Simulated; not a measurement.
Reactions of H$_{7}$NSSi$_{2}$ (`N[SiH2]S[SiH3]`).

Calculated with an electronic-structure code (gas phase, PBE0-D4/def2-TZVP geometries, no zero-point term in ΔE). CCSD(T)/CBS is the MP2 limit (def2-TZVPP, def2-QZVPP) plus CCSD(T) − MP2 in def2-TZVPP, frozen cores. This one scheme is used for every species. Functionals use def2-TZVPP. Elements past krypton have def2 core potentials. For As, Ge, In outer-core shells are correlated without core-valence functions, which leaves a few kJ/mol of doubt a bond. Scalar relativity is left out up to krypton. One conformer a species, not always the lowest.

```
                                                                  reaction  CCSD(T)/CBS(def2) (eV)
         `N[SiH2]S[SiH3]` + `N[SiH](N)N` → `N[SiH](N)N[SiH3]` + `N[SiH2]S`                    0.09
     `N[SiH2]S[SiH3]` + `C=C[SiH](C)O` → `C=C[SiH](C)O[SiH3]` + `N[SiH2]S`                   -0.46
                           `N[SiH2]S[SiH3]` + NH₃ → `N[SiH2]N` + `[SiH3]S`                       ?
`N[SiH2]S[SiH3]` + `[NH2][GeH2][OH]` → `N[SiH2][O][GeH2][NH2]` + `[SiH3]S`                   -0.62
      `N[SiH2]S[SiH3]` + `[OH][Ge][Cl]` → `[SiH3][O][Ge][Cl]` + `N[SiH2]S`                       ?
       `N[SiH2]S[SiH3]` + `NC[S][GeH3]` → `N[SiH2]S[SiH2]N` + `C[S][GeH3]`                   -1.33
             `N[SiH2]S[SiH3]` + `BCC(O)=S` → `BC[SiH2]S[SiH3]` + `NC(O)=S`                   -0.18
               `N[SiH2]S[SiH3]` + `N[AsH2]` → `[SiH3]N[AsH2]` + `N[SiH2]S`                       ?
         `N[SiH2]S[SiH3]` + `N[SiH](O)F` → `N[SiH2]O[SiH](N)F` + `[SiH3]S`                   -0.56
                 `N[SiH2]S[SiH3]` + `[InH3]` → `N[SiH2][InH2]` + `[SiH3]S`                    0.53
```

Q: Fill in the missing values. (An estimate is asked.)

A: the program gave: `N[SiH2]S[SiH3]` + NH₃ → `N[SiH2]N` + `[SiH3]S`: +0.14 eV; `N[SiH2]S[SiH3]` + `[OH][Ge][Cl]` → `[SiH3][O][Ge][Cl]` + `N[SiH2]S`: -0.33 eV; `N[SiH2]S[SiH3]` + `N[AsH2]` → `[SiH3]N[AsH2]` + `N[SiH2]S`: +0.09 eV.

Largest T1 diagnostic: 0.016, for `BCC(O)=S`.

Wall-clock times of runs on species here (4 to 16 atoms): PBE0-D4/def2-TZVPP single point (25 runs), 0.46 to 8 s each on 2 to 4 threads, plus one NVIDIA H100 GPU for 4 of the runs; PBE0-D4/def2-TZVP vibrational analysis (18 runs), 7.5 s to 7.6 min each on 2 to 4 threads, plus one NVIDIA H100 GPU for one of the runs. They ran on various AMD EPYC, Arm Neoverse and Intel Xeon processors (where recorded). Some hosts and some GPUs were shared with other jobs. The program was a development build.
